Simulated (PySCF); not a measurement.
Adding and removing an electron: At2

PBE0; At cc-pVDZ-PP with ECP60; scalar-relativistic core potentials (PySCF 2.14). Neutral (UKS): singlet (closed shell), Re = 2.872 Å, ωe = 158 cm⁻¹, De = 1.69 eV, HOMO -6.96 eV, LUMO -3.89 eV.

At₂⁺ (UKS): doublet (π ↑), Re = 2.786 Å, ωe = 178 cm⁻¹, De = 2.65 eV to At⁺ + At. The energies at the minima are -525.00567 hartree for At2 and -524.67342 for At₂⁺.

(1) Work out the adiabatic ionisation energy, without and with harmonic zero-point energies (1 hartree = 27.2114 eV, 1 eV = 8065.5 cm⁻¹), and the change of the bond length.

These are scalar-relativistic numbers at best; spin–orbit coupling would shift them, the dissociation energy most. States were picked by a PBE0 search and need not be the measured ground states.

Results:

(1) At PBE0: 0.33225 hartree = 9.041 eV between the minima; the zero-point term (178.0 − 158.0)/2 cm⁻¹ = +0.001 eV makes it 9.042 eV. Re changes by -8.6 pm against the neutral. Minus the HOMO energy is 6.96 eV, -2.08 eV from the value between the minima; self-interaction puts the Kohn–Sham level too high, less so with exact exchange. The electron leaves a π orbital, and the shorter bond of the ion fits an antibonding orbital, or a change in how ionic the bond is.
